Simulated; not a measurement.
Results of a calculation; reference values are marked as such.
All-electron atom: Kr+ in [Ar] 3d10 4s2 4p4.75 4f0.25 (fractional occupations, a model configuration).

Code: a radial shooting solver on a logarithmic mesh with Libxc functionals. Model: scalar-relativistic Kohn-Sham, LDA (Slater exchange, Perdew-Zunger correlation), spin-polarised, spherical densities, finite nucleus; open shells are filled with parallel spins first; Fermi nuclear charge, rms radius 4.1884 fm.

Energy parts (Ry):
| part | energy |
|---|---|
| total | -5572.24042 |
| kinetic | 5697.81665 |
| electron-nucleus | -13411.53020 |
| Hartree | 2326.56771 |
| exchange-correlation | -185.09457 |

Orbitals (lengths in bohr, moments of r in powers of bohr):
orbital  occ.  eigenvalue (Ry)      <r>     <r^2>    <1/r>
1s up       1        -1040.024  0.04154  0.002324    36.71
1s down     1        -1040.016  0.04154  0.002324    36.72
2s up       1        -137.9184   0.1838   0.03982    8.152
2s down     1        -137.9131   0.1838   0.03982    8.152
2p up       3        -122.1870   0.1602   0.03141    7.980
2p down     3        -122.1795   0.1602   0.03142    7.980
3s up       1        -20.40557   0.5314    0.3248    2.697
3s down     1        -20.39533   0.5313    0.3246    2.697
3p up       3        -15.39677   0.5413    0.3431    2.546
3p down     3        -15.38528   0.5411    0.3427    2.547
3d up       5         -7.07623   0.5560    0.3812    2.272
3d down     5         -7.06233   0.5552    0.3798    2.274
4s up       1         -2.71205    1.524     2.649   0.8766
4s down     1         -2.64099    1.527     2.660   0.8765
4p up       3         -1.63611    1.796     3.725   0.7352
4p down  1.75         -1.56868    1.809     3.787   0.7312
4f up    0.25         -0.12808    12.02     158.5  0.09277
4f down     0         -0.11914    12.38     168.7  0.09034

The highest occupied level is 4f up at -1.743 eV. The spin density at the nucleus is -0.2608 e/bohr^3 (1s -0.1684, 2s 0.0316, 3s -0.0354, 4s -0.0887). The density falls to 0.001 e/bohr^3 at r = 3.66 bohr. Summed over all electrons, <r^2> = 69.52 bohr^2, which gives a Langevin (diamagnetic) susceptibility term of -55.1 x 10^-6 cm^3/mol. The electron density at the nucleus is 4.99e+04 e/bohr^3 (large components only). Spin moment in Bohr magnetons: 1.5.

Run on one thread of a shared host, so times are rough (Arm Neoverse N1): 0.24 s of CPU time, 0.24 s wall, 16 iterations on 2259 mesh points.
